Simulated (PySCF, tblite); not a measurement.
Isomers of C10H7OP, one GFN2-xTB conformer each. Single-point energies are computed at PBE0/pcSseg-1 (PySCF, gas phase, no added dispersion term), electronic only.

```tsv
SMILES	GFN2-xTB relative energy (kJ/mol)
O=Cc1ccpc2ccccc12	4.2
O=Cc1cpc2ccccc2c1	0.0
O=Cc1pccc2ccccc12	2.3
```

Conformers: `[O:1]=[CH:2][c:3]1[cH:4][cH:5][p:6][c:7]2[cH:8][cH:9][cH:10][cH:11][c:12]12` with O1–C2–C3–C4 180°; `[O:1]=[CH:2][c:3]1[cH:4][p:5][c:6]2[cH:7][cH:8][cH:9][cH:10][c:11]2[cH:12]1` with O1–C2–C3–C4 180°; `[O:1]=[CH:2][c:3]1[p:4][cH:5][cH:6][c:7]2[cH:8][cH:9][cH:10][cH:11][c:12]12` with O1–C2–C3–P4 180°.

Question: What does PBE0/pcSseg-1 give for the same structures?

Answer: 
| SMILES | PBE0/pcSseg-1 E (Eh) | PBE0/pcSseg-1 (kJ/mol) | GFN2-xTB (kJ/mol) | point group |
| --- | --- | --- | --- | --- |
| O=Cc1cpc2ccccc2c1 | -801.11252 | 0.0 | 0.0 | Cs |
| O=Cc1ccpc2ccccc12 | -801.10935 | 8.3 | 4.2 | Cs |
| O=Cc1pccc2ccccc12 | -801.10847 | 10.7 | 2.3 | Cs |

Both levels put the same isomer lowest; measured from each level's own lowest isomer, the values differ by up to 8.4 kJ/mol (O=Cc1pccc2ccccc12: 2.3 against 10.7). Neighbours about 10 kJ/mol apart or less (O=Cc1cpc2ccccc2c1 and O=Cc1ccpc2ccccc12; O=Cc1ccpc2ccccc12 and O=Cc1pccc2ccccc12) can change places with a better method, another conformer or zero-point energy.

Question: Which frontier levels, dipoles and rotational constants go with these structures?

Answer: 
```json
{"SMILES": "O=Cc1cpc2ccccc2c1", "HOMO (eV, PBE0/pcSseg-1)": "-6.73", "LUMO (eV)": "-2.55", "dipole (D)": "2.68", "A, B, C (MHz)": "1577, 621.9, 446.1"}
{"SMILES": "O=Cc1ccpc2ccccc12", "HOMO (eV, PBE0/pcSseg-1)": "-6.80", "LUMO (eV)": "-2.88", "dipole (D)": "1.87", "A, B, C (MHz)": "1056, 952.6, 500.8"}
{"SMILES": "O=Cc1pccc2ccccc12", "HOMO (eV, PBE0/pcSseg-1)": "-6.98", "LUMO (eV)": "-2.78", "dipole (D)": "3.96", "A, B, C (MHz)": "1208, 856.2, 501.0"}
```

Question: What happens when harmonic zero-point energies from GFN2-xTB frequencies are added?

Answer: 
```
           SMILES  ZPE (kJ/mol)  electronic (kJ/mol)  with ZPE (kJ/mol)
O=Cc1cpc2ccccc2c1         355.5                  0.0                0.0
O=Cc1ccpc2ccccc12         356.2                  8.3                9.0
O=Cc1pccc2ccccc12         356.0                 10.7               11.2
```

The zero-point energies span 0.7 kJ/mol. The order is unchanged.

Wall-clock times with 19 atoms in the input, where recorded: PBE0/pcSseg-1 NMR shielding in PySCF (3 runs), 70 to 77 s each. They ran on one thread of Arm Neoverse V1 or Arm Neoverse V2 (where recorded). The times give a sense of scale. Some hosts were shared, so the times are rough.
